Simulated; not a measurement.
Po+, 83 electrons, occupied as [Hg] 6p3 (the NIST ground configuration). Calculated with a radial shooting solver on a logarithmic mesh with Libxc functionals: Dirac Kohn-Sham, PBE, spin-unpolarised, spherical densities, finite nucleus; open shells are shared between the two j in proportion to 2j + 1; Fermi nuclear charge, rms radius 5.5628 fm.

Spin-orbit splittings of the eigenvalues, e(l+1/2) - e(l-1/2), with zeta = 2 splitting/(2l+1) and mean radii in bohr:

| shell | occ. | splitting (eV) | zeta (eV) | <r> j=l-1/2 | <r> j=l+1/2 |
|---|---|---|---|---|---|
| 2p | 6 | 2456 | 1637 | 0.05291 | 0.06208 |
| 3p | 6 | 551.8 | 367.9 | 0.1587 | 0.1754 |
| 3d | 10 | 116.5 | 46.62 | 0.1521 | 0.1571 |
| 4p | 6 | 136.9 | 91.26 | 0.3704 | 0.4052 |
| 4d | 10 | 25.55 | 10.22 | 0.4079 | 0.4189 |
| 4f | 14 | 5.978 | 1.708 | 0.4261 | 0.4321 |
| 5p | 6 | 27.12 | 18.08 | 0.8595 | 0.9469 |
| 5d | 10 | 3.449 | 1.380 | 1.151 | 1.190 |
| 6p | 3 | 2.808 | 1.872 | 2.409 | 2.718 |

Time and hardware: the calculation behind this needed 0.22 s of wall time on one thread (processor not recorded).
